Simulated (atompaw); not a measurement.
Pseudopotential generation for nitrogen (N): PAW (atompaw), PBEsol, scalar-relativistic.

atompaw 4.2.0.5 was run on this input:

```
N 7
GGA-PBESOL scalarrelativistic loggrid 1500 logderivrange -3 5 201
2 2 0 0 0 0
2 1 3
0 0 0
c
v
v
2
2.45 2.25 2.45 1.50
y
-1.05
n
y
1.8
n
y
0.5
n
custom rrkj gramschmidtortho sinc
3 0 troulliermartins
0.75
2.45
2.45
2.45
1.90
PWSCFOUT
UPFDX 0.0125d0 UPFXMIN -7.d0 UPFZMESH 7.d0
END
```

Command:

```bash
atompaw < N.input > N.log
```

Resulting log (summary file):

```
[... start of the log left out ...]
 Total energy
   Total                    :     -108.48343664729120
   Valence                  :      -27.16917343759218

 PAW parameters:
       lmax =            2
         rc =    2.4603063905224754
        irc =         1035
   rc_shape =    2.2657249641938222
    rc_vloc =    2.4603063905224754
    rc_core =    1.5006303866281363
   Vloc: Norm-conserving Troullier-Martins with l= 3;e=   0.0000E+00
   Projector type: RRKJ pseudization + Gram-Schmidt ortho.
   Sinc^2 compensation charge shape zeroed at   2.2657E+00

 Number of basis functions     5
 No.   n  nodes  l      Energy         Cp coeff         Occ
  1    2    1    0   -0.1356475E+01  0.1000000E+01  0.2000000E+01
  2  999    2    0   -0.1050000E+01  0.3846619E+00  0.0000000E+00
  3    2    0    1   -0.5171522E+00  0.1000000E+01  0.3000000E+01
  4  999    1    1    0.1800000E+01  0.5858632E-01  0.0000000E+00
  5  999    0    2    0.5000000E+00  0.1000000E+01  0.0000000E+00

 Eigenvalues of overlap operator (in the basis of projectors):
    1       -1.19621182E+01
    2        2.28587075E-02
    3        7.59573000E-01
    4        1.69179346E+01
    5        9.40359667E+01

The overlap operator has at least one negative eigenvalue!
It might be not positive definite...
Program is stopping.
This probably means that your projectors are too similar
or that your PAW basis is incomplete.
Advice: try to change your input parameters (f.i. : reference energies).
```

The run stopped because the overlap operator built from these waves and projectors is not positive definite.

The run took about 2.1 s on one core of a shared server CPU.
